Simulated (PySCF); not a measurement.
Work out the structure from these simulated measurements.

Elements present: C, Cl, H, S and Si. Monoisotopic mass: 187.9883 u.

* Rotational structure: rotational constants A, B, C: 1.031, 0.621, 0.455 GHz [GFN2-xTB]
* NMR, other nuclei: isotropic shieldings of nuclei other than C and H, by class: 398 (1 Si), 247 (1 S), 749 (1 Cl) ppm [GIAO PBE0/pcSseg-1]
* 1H NMR: chemical shifts (computed TMS as zero) by class: 7.59 (1 H), 7.44 (1 H), 7.36 (1 H), 5.83 (1 H), 4.99 (1 H), 4.81 (2 H), 1.76 (2 H) ppm [GIAO PBE0/pcSseg-1]
* Dipole: 1.20 D [PBE0/pcSseg-1]
* 13C NMR: chemical shifts (computed TMS as zero) by class: 144.9 (1 C), 141.8 (1 C), 139.4 (1 C), 135.6 (1 C), 132.3 (1 C), 129.5 (1 C), 22.3 (1 C) ppm [GIAO PBE0/pcSseg-1]

Gas-phase values; electronic properties from PySCF, density fitting. Levels stand in brackets. Isolated species at its GFN2-xTB geometry (one conformer only). NMR classes are plain means over equivalent atoms (diastereotopic ones count apart unless rotation or inversion swaps them), as if these changed places fast.

Task: Which formula fits the mass and the elements?

Result: C7H9ClSSi (calculated 187.9883). No other formula that holds each of these elements comes within 0.0003 u with a fitting electron parity and a possible valence count.

Task: What is the compound? Reason from the data.

Result: Numbering: `[Cl:1]/[CH:2]=[CH:3]/[CH2:4][SiH2:5][c:6]1[cH:7][cH:8][cH:9][s:10]1`. Its formula, C7H9ClSSi, gives 4 degrees of unsaturation: 1 ring and 3 π bonds in the structure found (Kekulé form). 7 carbons fall into 7 classes; from least to most shielded: aromatic CH carbon [C7] (144.9 ppm), aromatic CH next to a ring sulfur [C9] (141.8 ppm), substituted aromatic carbon [C6] (139.4 ppm), alkene CH carbon [C3] (135.6 ppm), aromatic CH carbon [C8] (132.3 ppm), vinylic C–Cl carbon [C2] (129.5 ppm), chain sp3 carbon bound to silicon [C4] (22.3 ppm). Hydrogen classes from least to most shielded: 1 H on an aromatic CH next to a ring sulfur, C9 (7.59 ppm), 1 H on an aromatic CH carbon, C7 (7.44 ppm), 1 H on an aromatic CH carbon, C8 (7.36 ppm), 1 H on an alkene CH carbon, C3 (5.83 ppm), 1 H on a vinylic C–Cl carbon, C2 (4.99 ppm), 2 H on an SiH2 silicon, Si5 (4.81 ppm), 2 H on an sp3 carbon bound to silicon, C4 (1.76 ppm). The other shieldings belong to: 398 ppm, SiH2 silicon [Si5]; 247 ppm, thiophene-type sulfur [S10]; 749 ppm, vinyl chlorine [Cl1]. The optimised geometry has point group C1 and is an asymmetric top. Structure: `Cl/C=C/C[SiH2]c1cccs1`. The assignments are read from this structure; whether some other isomer fits the data as well wasn't checked.

Shape of the structure used: `[Cl:1]/[CH:2]=[CH:3]/[CH2:4][SiH2:5][c:6]1[cH:7][cH:8][cH:9][s:10]1`: C2–C3–C4–Si5 95°, C3–C4–Si5–C6 -56°, C4–Si5–C6–C7 97°.

Time and hardware: the PBE0/pcSseg-1 NMR shielding run behind this (19 atoms in its input) took 61 s of wall time on one thread of Intel Xeon at 2.6 GHz, with a peak memory of 1 GiB. The host was shared with other jobs, which can slow a run.
